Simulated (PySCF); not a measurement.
## Choosing a basis for TDDFT

Compound: C3H4GeO.
Numbering: `[CH:1]#[C:2][GeH2:3][CH:4]=[O:5]` (hydrogens: H6 on C1; H7, H8 on Ge3; H9 on C4)

Cartesian coordinates in Å at the PBE0-D3(BJ)/def2-SVP level; atoms count from 1:
```xyz
9
C3H4GeO angstrom
C      2.4843   -0.4424    0.1639
C      1.3956    0.0649   -0.0291
Ge    -0.3473    0.7748   -0.2884
C     -1.6812   -0.6351    0.2136
O     -2.8372   -0.5297   -0.0891
H      3.4519   -0.8820    0.3312
H     -0.5438    1.9928    0.6266
H     -0.5546    1.1637   -1.7570
H     -1.3097   -1.5239    0.7945
```

TDDFT with PBE0 (PySCF), vertical singlets, core orbitals frozen in the response, spherical d and f functions. Isolated species at its PBE0-D3(BJ)/def2-SVP geometry (one conformer only). Relativistic effects, spin–orbit coupling among them, are left out although an element past zinc is present.

| basis | functions | diffuse | S1 (eV) | S2 (eV) | S3 (eV) | S4 (eV) | S5 (eV) | LUMO (eV) | α (au) |
| --- | --- | --- | --- | --- | --- | --- | --- | --- | --- |
| 6-31G* | 96 | no | 3.43 | 5.79 | 5.85 | 6.10 | 6.23 | -1.33 | 55.8 |
| def2-SVP | 108 | no | 3.35 | 5.81 | 5.85 | 6.03 | 6.19 | -1.52 | 58.4 |
| def2-SVPD | 153 | yes | 3.31 | 5.64 | 5.72 | 5.94 | 6.09 | -1.82 | 68.6 |
| aug-cc-pVDZ | 164 | yes | 3.30 | 5.62 | 5.69 | 5.82 | 6.02 | -1.79 | 69.9 |
| def2-TZVP | 196 | no | 3.32 | 5.69 | 5.75 | 5.96 | 6.11 | -1.72 | 65.6 |
| def2-TZVPD | 241 | yes | 3.30 | 5.63 | 5.70 | 5.86 | 6.05 | -1.79 | 70.0 |

**Question.** Compare the sets with the largest diffuse one.

**Answer.** States are compared by their number. Against the largest diffuse basis here (def2-TZVPD, itself not a converged limit), sets without diffuse functions differ by up to 0.13 eV in S1 and 0.19 eV in S5; the smaller diffuse sets differ by up to 0.01 and 0.05 eV. State by state, the largest deviation of a set without diffuse functions is S1 0.13, S2 0.18, S3 0.15, S4 0.23, S5 0.19 eV. The same number needn't mean the same state in each row. Against def2-TZVPD the polarisability deviates by -20% in 6-31G*, -17% in def2-SVP, -2% in def2-SVPD, 0% in aug-cc-pVDZ, -6% in def2-TZVP.

Wall time of the runs with 9 atoms in the input: TDDFT PBE0/6-31G*, 8.3 s; TDDFT PBE0/def2-SVP, 9.7 s; TDDFT PBE0/aug-cc-pVDZ, 18 s; TDDFT PBE0/def2-TZVP, 22 s; TDDFT PBE0/def2-SVPD, 41 s; TDDFT PBE0/def2-TZVPD, 42 s. They ran on one thread of Arm Neoverse V1. Each time covers all that its run computed. The hosts were shared, so the times are rough.
